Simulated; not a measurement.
A geometry optimisation was started from the structure below. ZrH, multiplicity 2.

```xyz
2

Zr    -0.0387    -0.0311    -1.0318
H      0.0387     0.0311     1.0318
```
Charge 0, spin multiplicity 2.

Level of theory: PBE0/def2-TZVP with def2 ECPs, unrestricted.

After 5 energy evaluations the energy has fallen by 4.95 kcal/mol and the intended bonds are there. The end point (C∞v): minimum.

Final geometry:
```xyz
2

Zr    -0.0343    -0.0275    -0.9138
H      0.0343     0.0275     0.9138
```

At this level the state lies 4.92 kcal/mol above the end found at multiplicity 4. <S²> is 1.52 against 0.75 for a pure state, so the energy is that of a mixture of spin states. Spin–orbit coupling is left out, which matters for heavy atoms. Bonds are judged by distance (1.2 times the sum of covalent radii, 1.32 for bridging hydrogen, 1.5 where pieces are held stiffly; atoms across a flat four-ring of two O, N, S or halogen bridges, and doubly bridged s-block atoms, are not joined).
